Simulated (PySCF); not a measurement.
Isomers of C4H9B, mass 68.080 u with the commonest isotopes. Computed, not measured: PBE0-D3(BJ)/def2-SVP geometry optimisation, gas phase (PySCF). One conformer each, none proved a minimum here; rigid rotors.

Task: Order these by out-of-plane moment Σ m c² = (Ia + Ib − Ic)/2, largest first.
A. `[CH2:1]=[CH:2][BH:3][CH2:4][CH3:5]` with C1–C2–B3–C4 -179°, C2–B3–C4–C5 -171°
B. `[BH:1]1[CH2:2][CH2:3][CH2:4][CH2:5]1` with C5–B1–C2–C3 11°, B1–C2–C3–C4 -30°, C2–C3–C4–C5 38°, C3–C4–C5–B1 -30°
C. `[CH3:1][BH:2][CH:3]1[CH2:4][CH2:5]1` with C1–B2–C3–C4 153°

Result: C (14.49 u·Å²), B (8.38 u·Å²), A (3.31 u·Å²).

Task: Order these by rotational constant C, largest first.
A. `[CH2:1]=[CH:2][BH:3][CH2:4][CH3:5]` with C1–C2–B3–C4 -179°, C2–B3–C4–C5 -171°
B. `[BH:1]1[CH2:2][CH2:3][CH2:4][CH2:5]1` with C5–B1–C2–C3 11°, B1–C2–C3–C4 -30°, C2–C3–C4–C5 38°, C3–C4–C5–B1 -30°
C. `[CH2:1]=[C:2]([CH3:3])[BH:4][CH3:5]` with C1–C2–B4–C5 180°
D. `[BH2:1][CH:2]1[CH2:3][CH2:4][CH2:5]1` with H–B1–C2–C3 -37° and 146°, B1–C2–C3–C4 -148°, C2–C3–C4–C5 16°, C3–C4–C5–C2 -16°, B1–C2–C5–C4 147°
E. `B/C(C)=C\C`

Result: B (3761 MHz), D (3324 MHz), E (2595 MHz), C (2513 MHz), A (1834 MHz).

Task: Order these by radius of gyration √(Σ m r²/M), smallest first.
A. `C/C=C(\B)C`
B. `[BH:1]1[CH2:2][CH2:3][CH2:4][CH2:5]1` with C5–B1–C2–C3 11°, B1–C2–C3–C4 -30°, C2–C3–C4–C5 38°, C3–C4–C5–B1 -30°
C. `[CH2:1]=[C:2]([CH3:3])[BH:4][CH3:5]` with C1–C2–B4–C5 180°
D. `[CH2:1]=[CH:2][BH:3][CH2:4][CH3:5]` with C1–C2–B3–C4 -179°, C2–B3–C4–C5 -171°
E. `[BH2:1][CH:2]1[CH2:3][CH2:4][CH2:5]1` with H–B1–C2–C3 -37° and 146°, B1–C2–C3–C4 -148°, C2–C3–C4–C5 16°, C3–C4–C5–C2 -16°, B1–C2–C5–C4 147°
F. `[CH3:1][BH:2][CH:3]1[CH2:4][CH2:5]1` with C1–B2–C3–C4 153°

Result: B (1.448 Å), E (1.536 Å), A (1.705 Å), C (1.732 Å), F (1.765 Å), D (2.024 Å).

```tsv
SMILES	point group	Ia (u·Å²)	Ib (u·Å²)	Ic (u·Å²)	κ	μa (D)	μb (D)	μc (D)
B1CCCC1	C2	73.13	77.98	134.36	0.73	0.00	0.41	0.00
C=CBCC	–	22.61	259.62	275.61	-0.99	0.63	0.53	0.01
C=C(C)BC	–	62.63	144.70	201.12	-0.65	0.29	0.61	0.07
CBC1CC1	–	35.54	191.01	197.57	-0.98	0.37	0.16	0.53
BC1CCC1	near Cs	50.96	118.28	152.06	-0.71	0.68	0.01	0.33
B/C(C)=C\C	Cs	60.27	140.73	194.75	-0.66	0.85	1.29	0.00
```

Cost: 6 timed runs behind this (PBE0-D3(BJ)/def2-SVP geometry optimisation; inputs of 14 atoms) took 21 to 66 s of wall time each (median 36 s), on one thread of Arm Neoverse V1 or Arm Neoverse V2. The hosts were shared with other jobs.
